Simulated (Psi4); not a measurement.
HBe, charge +1, singlet, geometry from GFN2-xTB (such geometries of metal compounds can be far from the true shape) (a state made from the parent by changing its charge). Base run: Psi4 with BLYP/def2-TZVP.

Geometry (Å):
```xyz
2

Be     0.0000     0.0000    -0.2795
H      0.0000     0.0000     1.1182
```
Charge +1, spin multiplicity 1.
All else is at Psi4's defaults (density fitting; Cartesian or spherical functions as each basis is defined).

Each row names what was changed in the base input (with any setting that the change needs).

| change | basis functions | E (Eh) |
|---|---|---|
| base | 25 | -14.93853 |
| basis = STO-3G | 6 | -14.74550 |
| basis = def2-SVP | 14 | -14.92172 |
| basis = pcseg-1 | 14 | -14.93223 |
| basis = def2-SVPD | 20 | -14.92307 |
| basis = 6-31G** | 20 | -14.93741 |
| basis = aug-pcseg-1 | 22 | -14.93250 |
| basis = 6-311G** | 24 | -14.93834 |
| basis = pcseg-2 | 29 | -14.93993 |
| basis = aug-cc-pVDZ | 32 | -14.93475 |
| basis = 6-311+G(2d,p) | 33 | -14.93854 |
| basis = def2-QZVPP | 66 | -14.94171 |
| basis = cc-pVQZ | 85 | -14.94107 |

Totals compare only among sets that treat the same electrons; sets with core potentials leave the core out.
